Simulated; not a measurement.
`[SiH3][Se]BCl` + `OC(F)(F)F` → `FC(F)(F)O[SiH3]` + `ClB[SeH]`  (ligand exchange at the Si–Se bond)

Calculated with an electronic-structure code (gas phase, PBE0-D4/def2-TZVP geometries, no zero-point term in ΔE). CCSD(T)/CBS adds triple-zeta CCSD(T) − MP2 to the extrapolated MP2 energy (def2 sets, frozen cores). Functionals use def2-TZVPP. For Se outer-core shells are correlated without core-valence functions, which leaves a few kJ/mol of doubt a bond. Scalar relativity is left out up to krypton. One conformer a species, not always the lowest.

```tsv
level	ΔE (kJ/mol)
ωB97M-V	-28.3
r2SCAN	-25.0
HF/def2-QZVPP	-43.8
CCSD/CBS(def2)	-28.3
```

**Question.** What does CCSD(T)/CBS give? (An estimate is asked.)

**Answer.** Computed: -25.5 kJ/mol. The listed levels differ from it by -2.8, 0.5, -18.3, -2.8 kJ/mol.

Largest T1 diagnostic among the species: 0.012.

In def2-TZVPP, CCSD(T) changes the Hartree–Fock value by +13.6 kJ/mol (the triples alone add +2.7 kJ/mol) and MP2 changes it by +17.2 kJ/mol.

CCSD(T)/CBS has its own doubt, a few kJ/mol and more with outer-core shells, so smaller differences from it don't rank the levels.

Wall times of runs on species here (5 to 9 atoms): PBE0-D4/def2-TZVPP single point (4 runs), 1.6 to 3.5 s each; PBE0-D4/def2-TZVP vibrational analysis (3 runs), 60 s to 2.3 min each. They ran on 2 to 4 threads of Arm Neoverse V1 or Arm Neoverse V2 (where recorded). Some hosts were shared, so the times are rough. The program was a development build.
